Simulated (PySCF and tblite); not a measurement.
Results of a calculation; reference values are marked as such.
5 regioisomers of C₉H₈O₄:

```
isomer                                                                                   SMILES
     A    [CH2:1]=[CH:2][c:3]1[c:4]([C:5](=[O:6])[O:7][CH3:8])[o:9][cH:10][cH:11][c:12]1=[O:13]
     B    [CH2:1]=[CH:2][c:3]1[cH:4][o:5][cH:6][c:7]([C:8](=[O:9])[O:10][CH3:11])[c:12]1=[O:13]
     C  [CH2:1]=[CH:2][c:3]1[cH:4][c:5](=[O:6])[c:7]([C:8](=[O:9])[O:10][CH3:11])[cH:12][o:13]1
     D    [CH2:1]=[CH:2][c:3]1[cH:4][o:5][c:6]([C:7](=[O:8])[O:9][CH3:10])[cH:11][c:12]1=[O:13]
     E    [CH2:1]=[CH:2][c:3]1[o:4][cH:5][cH:6][c:7](=[O:8])[c:9]1[C:10](=[O:11])[O:12][CH3:13]
```

Each isomer is a Boltzmann average at 298.15 K over at most 4 conformers: GFN2-xTB geometries, energies PBE0/6-31G* (D3(BJ) added where defined), GIAO shieldings PBE0/6-31G*, GFN2-xTB thermal terms. Programs: PySCF with density fitting and tblite.

Task: What shifts does each isomer give (ppm; of two unlike H on one atom, a is the less shielded)?

Result: 
A: ¹H (against TMS): 7.63 (H10, 1H), 7.34 (H2, 1H), 6.79 (H1a, 1H), 6.20 (H11, 1H), 6.02 (H1b, 1H), 3.99 (H8, 3H). ¹³C (against TMS): 165.7 (C12), 154.6 (C5), 146.6 (C10), 141.7 (C4), 130.3 (C3), 126.8 (C1), 121.0 (C2), 116.3 (C11), 51.4 (C8).

B: ¹H (against TMS): 8.42 (H6, 1H), 7.59 (H4, 1H), 7.16 (H1a, 1H), 6.45 (H2, 1H), 5.67 (H1b, 1H), 3.99 (H11, 3H). ¹³C (against TMS): 162.7 (C12), 157.5 (C8), 153.7 (C6), 146.3 (C4), 126.1 (C3), 122.3 (C2), 121.0 (C7), 119.6 (C1), 51.0 (C11).

C: ¹H (against TMS): 8.46 (H12, 1H), 6.45 (H2, 1H), 6.29 (H1a, 1H), 5.94 (H4, 1H), 5.68 (H1b, 1H), 3.96 (H11, 3H). ¹³C (against TMS): 162.7 (C5), 157.4 (C8), 154.9 (C12), 153.0 (C3), 125.8 (C2), 119.6 (C7), 119.1 (C4), 118.3 (C1), 50.9 (C11).

D: ¹H (against TMS): 7.66 (H4, 1H), 7.18 (H1a, 1H), 7.06 (H11, 1H), 6.43 (H2, 1H), 5.65 (H1b, 1H), 4.03 (H10, 3H). ¹³C (against TMS): 166.7 (C12), 153.4 (C7), 147.9 (C4), 146.1 (C6), 124.7 (C3), 122.5 (C2), 121.4 (C11), 119.5 (C1), 51.7 (C10).

E: ¹H (against TMS): 7.58 (H5, 1H), 7.46 (H2, 1H), 6.32 (H1a, 1H), 6.10 (H6, 1H), 5.75 (H1b, 1H), 3.96 (H13, 3H). ¹³C (against TMS): 163.4 (C7), 158.1 (C10), 155.4 (C3), 146.0 (C5), 124.0 (C2), 121.6 (C9), 120.7 (C1), 117.4 (C6), 50.8 (C13).

Shifts are unscaled: against experiment ¹³C can be off by 15 ppm or more and ¹H by 0.8 ppm. A nearly planar conformer is counted with its mirror image, so its weight may be doubled. The minima are those of GFN2-xTB; planar forms about aryl–S or allylic bonds may be saddles in DFT. At least one structure keeps an imaginary mode at the tight-binding level.

Time and hardware: the run behind this (21 atoms in its input) took 15 min (wall time) on one thread of Intel Xeon 6975P-C, with a peak memory of 1.1 GiB. The host was shared, so the time is rough.
